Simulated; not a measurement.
Results of a calculation; reference values are marked as such.
Charge is removed step by step from the 7p3/2 level of Lv, starting from [Rn] 5f14 6d10 7s2 7p(1/2: 2, 3/2: 2). Level of theory: Dirac Kohn-Sham, PBEsol, spin-unpolarised, spherical densities, point nucleus (a radial shooting solver on a logarithmic mesh with Libxc functionals).

removed (e)  E - E(0) (eV)  eigenvalue (eV)  E minus straight line (eV)
0                    0.000           -3.578                       0.000
0.1                  0.386           -4.148                      -0.273
0.2                  0.830           -4.731                      -0.489
0.3                  1.333           -5.327                      -0.645
0.4                  1.896           -5.933                      -0.741
0.5                  2.520           -6.550                      -0.777
0.6                  3.206           -7.178                      -0.750
0.7                  3.956           -7.815                      -0.659
0.8                  4.769           -8.461                      -0.505
0.9                  5.648           -9.116                      -0.285
1                    6.593           -9.779                       0.000

Removing the whole electron costs 6.593 eV by Delta-SCF, against 3.578 eV from minus the eigenvalue at the starting occupation. Slater's transition state (half an electron removed) gives 6.550 eV. Integrating minus the eigenvalue over the occupation (Janak's theorem) gives 6.593 eV. The mean slope of the eigenvalue, de/dn, is 6.20 eV per electron.

Run times: 11 timed runs behind this needed 0.32 to 0.33 s of wall time each (median 0.32 s), on one thread (processor not recorded).
